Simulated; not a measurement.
Polarisability of the radium ion Ra8+, [Hg], at imaginary frequency. Calculated with a radial shooting solver on a logarithmic mesh with Libxc functionals: non-relativistic Kohn-Sham, LB94 model potential, spin-unpolarised, spherical densities, point nucleus; relativity is left out, which matters for an element this heavy. Response by self-consistent Sternheimer equations with the Hartree and adiabatic LDA kernel.

w (hartree)  alpha1(iw) (bohr^3)  alpha2(iw) (bohr^5)
0.00266                    4.653                7.106
0.0143                     4.651                7.105
0.0360                     4.642                7.102
0.0697                     4.612                7.091
0.118                      4.538                7.064
0.186                      4.382                7.004
0.280                      4.091                6.879
0.413                      3.623                6.633
0.605                      2.990                6.173
0.892                      2.299                5.380
1.35                       1.680                4.196
2.12                       1.171                2.795
3.59                      0.7155                1.543
6.94                      0.3173               0.6449
17.5                     0.08405               0.1427

Static values: alpha1 = 4.653 bohr^3 (0.6895 angstrom^3; uncoupled 8.850), alpha2 = 7.106 bohr^5, alpha3 = 25.82 bohr^7. C6 = 16.53, C8 = 161.8, triple-dipole C9 = 49.68 atomic units. One-pole (London) frequency 4 C6 / (3 alpha1^2) = 1.018 hartree, against 4.385 for minus the highest occupied eigenvalue.

Timing: the calculation behind this took 0.63 s on one thread (processor not recorded).
